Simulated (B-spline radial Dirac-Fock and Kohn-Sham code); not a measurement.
## Magnetic form factor of the 6d shell of Cm⁺

System: the Cm⁺ ion in the configuration 1s2 2s2 2p6 3s2 3p6 3d10 4s2 4p6 4d10 4f14 5s2 5p6 5d10 5f6 6s2 6p6 6d1 7s2 (an excited configuration).

These are calculated numbers from a radial atomic solver; the model is Dirac-Fock orbitals of the configuration average with a finite nucleus. ⟨j_K⟩ is the integral of the 6d radial density with the spherical Bessel function j_K(4πsr), s = sin θ/λ.

| s (Å⁻¹) | ⟨j0⟩ | ⟨j2⟩ | ⟨j4⟩ |
| --- | --- | --- | --- |
| 0 | 1.0000 | 0.0000 | 0.0000 |
| 0.05 | 0.8695 | 0.0506 | 0.0011 |
| 0.1 | 0.5703 | 0.1520 | 0.0137 |
| 0.15 | 0.2733 | 0.2195 | 0.0447 |
| 0.2 | 0.0764 | 0.2217 | 0.0821 |
| 0.25 | -0.0161 | 0.1782 | 0.1088 |
| 0.3 | -0.0402 | 0.1202 | 0.1173 |
| 0.35 | -0.0317 | 0.0682 | 0.1097 |
| 0.4 | -0.0134 | 0.0305 | 0.0924 |
| 0.45 | 0.0033 | 0.0074 | 0.0714 |
| 0.5 | 0.0145 | -0.0041 | 0.0508 |
| 0.6 | 0.0204 | -0.0063 | 0.0194 |
| 0.7 | 0.0143 | 0.0011 | 0.0031 |
| 0.8 | 0.0060 | 0.0076 | -0.0021 |
| 0.9 | 0.0002 | 0.0102 | -0.0013 |
| 1 | -0.0023 | 0.0095 | 0.0015 |
| 1.1 | -0.0024 | 0.0072 | 0.0041 |
| 1.2 | -0.0012 | 0.0044 | 0.0057 |
| 1.4 | 0.0018 | 0.0004 | 0.0058 |
| 1.6 | 0.0032 | -0.0008 | 0.0036 |

Radial moments of the shell: ⟨r²⟩ = 7.595, ⟨r⁴⟩ = 97.34, ⟨r⁶⟩ = 1978 in powers of bohr.
